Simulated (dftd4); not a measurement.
C2H7N2, charge -1, singlet, geometry from GFN2-xTB (a state made from the parent by changing its charge); D4 for blyp (dftd4).

Input for dftd4:
```
$ dftd4 mol.xyz --func blyp --charge -1 --json dftd4.json --noedisp

# file mol.xyz
11

N      1.87706998    -0.29781670    -0.49973457
C      0.76430072    -0.21739280     0.29107002
C     -0.62677015     0.08824068    -0.41634135
N     -1.73482218     0.15988190     0.54308119
H      1.99330244     0.60852455    -0.99256899
H      0.75706169     0.61078428     1.16190834
H      0.63207592    -1.17262956     0.83095064
H     -0.84864804    -0.70791377    -1.13450634
H     -0.50843994     1.02901081    -0.98222097
H     -1.36936062     0.61281646     1.38175520
H     -2.47690952     0.75986370     0.18288362
```

Output, abridged:

```
                    ____  _____ _____     ____  _  _
      -------------|  _ \|  ___|_   _|---|  _ \| || |------------
     |             | | | | |_    | | ___ | | | | || |_           |
     |             | |_| |  _|   | ||___|| |_| |__   _|          |
     |             |____/|_|     |_|     |____/   |_|            |
     |             ===================================           |
     |            E. Caldeweyher, S. Ehlert & S. Grimme          |
     |          Mulliken Center for Theoretical Chemistry        |
     |                    University of Bonn                     |
      -----------------------------------------------------------

Rational (Becke-Johnson) damping: blyp-D4-ATM
---------------------
  s6         1.0000
  s8         2.3408
  s9         1.0000
  a1         0.4449
  a2         4.0933
 alp        16.0000
--------------------

Dispersion energy:      -1.6150441029987E-02 Eh

[Info] JSON dump of results written to 'dftd4.json'
```
